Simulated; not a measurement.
Results of a calculation; reference values are marked as such.
Charge is removed step by step from the 7s1/2 level of Cf, starting from [Rn] 5f10 7s2. Level of theory: Dirac Kohn-Sham, PBE, spin-unpolarised, spherical densities, finite nucleus; open shells fill j = l - 1/2 first; Fermi nuclear charge, rms radius 5.84 fm (estimated from 0.836 A^(1/3) + 0.57 fm) (a radial shooting solver on a logarithmic mesh with Libxc functionals).

| removed (e) | E - E(0) (eV) | eigenvalue (eV) | E minus straight line (eV) |
|---|---|---|---|
| 0 | 0.000 | -3.974 | 0.000 |
| 0.125 | 0.536 | -4.602 | -0.288 |
| 0.25 | 1.151 | -5.242 | -0.497 |
| 0.375 | 1.847 | -5.896 | -0.625 |
| 0.5 | 2.625 | -6.561 | -0.671 |
| 0.625 | 3.488 | -7.238 | -0.632 |
| 0.75 | 4.435 | -7.926 | -0.509 |
| 0.875 | 5.470 | -8.625 | -0.298 |
| 1 | 6.592 | -9.334 | 0.000 |

Removing the whole electron costs 6.592 eV by Delta-SCF, against 3.974 eV from minus the eigenvalue at the starting occupation. Slater's transition state (half an electron removed) gives 6.561 eV. Integrating minus the eigenvalue over the occupation (Janak's theorem) gives 6.592 eV. The mean slope of the eigenvalue, de/dn, is 5.36 eV per electron. Ionisation energy of Cf in the NIST Atomic Spectra Database: 6.282 eV (measured).

Beside tabulated values, note that spin-unpolarised runs miss the spin-polarisation part of the exchange energy of open shells.

Time and hardware: 9 timed runs behind this took 0.18 to 0.2 s of wall time each (median 0.2 s), on one thread (processor not recorded).
